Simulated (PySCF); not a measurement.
ClCu, charge +1, doublet, at a GFN2-xTB geometry (such geometries of metal compounds can be far from the true shape) (the multiplicity is a formal guess).

The PySCF input:
```python
from pyscf import gto, scf, dft

mol = gto.Mole()
mol.atom = '''
    Cu   -0.000000   -0.000000   -0.800048
    Cl    0.000000    0.000000    1.364787
'''
mol.basis = '6-31g*'
mol.charge = 1
mol.spin = 1
mol.verbose = 4
mol.build()

mf = dft.UKS(mol)
mf.xc = 'wb97x_v'
mf.kernel()
```

**Question.** What nuclear repulsion energy does WB97X-V/6-31G* (PySCF) give?

**Answer.** 120.5100 Eh

**Question.** What <S^2> does WB97X-V/6-31G* give?

**Answer.** 0.754

**Question.** Predict the number of basis functions from WB97X-V/6-31G*.

**Answer.** 52

**Question.** Give the HOMO energy at the level WB97X-V/6-31G*.

**Answer.** -17.09 eV

These values belong to the state on which the SCF converged, which isn't shown to be the lowest.
